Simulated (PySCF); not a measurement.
Orbital gap (eV) of eight silicon and germanium compounds: PBE beside PBE0, computed with PySCF for isolated molecules in the bases named; differences from unrounded values. The eight are the first of their class met in an unordered collection, after screening for sound electronic states; none was chosen by its value. Each molecule has one DFT geometry for both levels.

```
molecule                                                basis  PBE0
--------------------------------------------------  ---------  ----
C3H7NSi, SMILES N1(C=CC1)[SiH3]                     def2-TZVP  6.39
C3H7ClOSi, SMILES C=C(Cl)[Si@@H](C)O                def2-TZVP  6.90
CH₅ClFNSi₂, SMILES C1[Si@@H](F)[Si@@H](N1)Cl        def2-TZVP  6.61
ClH₅OSi₂, SMILES [SiH3]O[SiH2]Cl                    def2-TZVP  8.57
Si(AsH2)(F)3 (AsF3H2Si), SMILES F[Si](F)([AsH2])F   def2-TZVP  8.24
C2H4Cl2Si2, SMILES Cl[Si]([SiH3])(C#C)Cl            def2-TZVP  7.17
BrFH3NOSi, SMILES N[Si](O)(F)Br                     def2-TZVP  8.33
Si(Cl)2(Me)(OH) (CH4Cl2OSi), SMILES Cl[Si](Cl)(O)C  def2-TZVP  9.39
```

Problem. Estimate the PBE values and say how PBE differs from PBE0 over the set. (Estimate from the structure and the level; the computed values follow.)

Solution. 
| molecule | PBE | difference |
|---|---|---|
| C3H7NSi, SMILES N1(C=CC1)[SiH3] | 4.36 | -2.03 |
| C3H7ClOSi, SMILES C=C(Cl)[Si@@H](C)O | 4.78 | -2.11 |
| CH₅ClFNSi₂, SMILES C1[Si@@H](F)[Si@@H](N1)Cl | 4.42 | -2.19 |
| ClH₅OSi₂, SMILES [SiH3]O[SiH2]Cl | 6.30 | -2.28 |
| Si(AsH2)(F)3 (AsF3H2Si), SMILES F[Si](F)([AsH2])F | 6.24 | -2.00 |
| C2H4Cl2Si2, SMILES Cl[Si]([SiH3])(C#C)Cl | 5.13 | -2.04 |
| BrFH3NOSi, SMILES N[Si](O)(F)Br | 5.99 | -2.34 |
| Si(Cl)2(Me)(OH) (CH4Cl2OSi), SMILES Cl[Si](Cl)(O)C | 6.94 | -2.45 |
PBE lies below PBE0 in 8 and above it in 0 of the eight; the mean signed difference is -2.18 and the largest -2.45 eV.
